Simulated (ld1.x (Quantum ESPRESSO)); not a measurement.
## niobium (Nb): PAW pseudisation with PBE, non-relativistic reference atom.

| Property | Result |
| --- | --- |
| Element | niobium (Nb) |
| Generator | ld1.x (Quantum ESPRESSO) 7.5 |
| Type | PAW |
| Functional | PBE |
| Relativity | non-relativistic |
| Frozen core | [Kr] |
| Valence charge | 5 |
| Reference configuration | 4d3 5s0 5p0 (charge +2) |
| Partial waves | 5s (bound, empty): rcut 2.00, rcutus 2.60 bohr; 5s channel at -0.4 Ry: rcut 2.00, rcutus 2.60 bohr; 5p (bound, empty): rcut 2.55, rcutus 2.70 bohr; 5p channel at -0.35 Ry: rcut 2.55, rcutus 2.70 bohr; 4d (bound): rcut 1.35, rcutus 1.50 bohr; 4d channel at -1 Ry: rcut 1.35, rcutus 1.50 bohr |
| Local potential | all-electron potential smoothed inside 2.25 bohr (lloc = -1) |
| Core correction | a·sin(br)/r model core, default radius (ld1.x builds one for every PAW set, though the input has nlcc=.false.) |
| Augmentation charge | PSQ, inside the norm-conserving radii |

(1) What does a ghost test show?

(2) Is the overlap operator S = 1 + Σ q|β⟩⟨β| positive definite (Bessel basis up to 400 Ry)?

Answers

(1) Ghost state, extra bound levels that the all-electron valence spectrum of the same l lacks: p at -38.9 eV (s not tested). A true bound ghost makes a file unfit for plane-wave use.

(2) No: its lowest eigenvalue is -0.133, in the s channel, so the generalised eigenproblem breaks down once the basis is large enough.

Its largest configuration-test error is -237 meV (4d2 5s0 5p0). Test run stopped at test 4 of 7 (negative rho), 1 before it not solved. Not counted: 4d4 5s1 5p0 (solver errors, printed error -133 eV).

Its overlap operator is not positive definite in a basis up to 400 Ry (lowest eigenvalue s -0.13), so the file is unfit for use: the generalised eigenproblem breaks down once the basis is large enough, and its test numbers describe a broken file.

Time and hardware: the run behind this needed 1.6 s of wall time on one thread (processor not recorded).
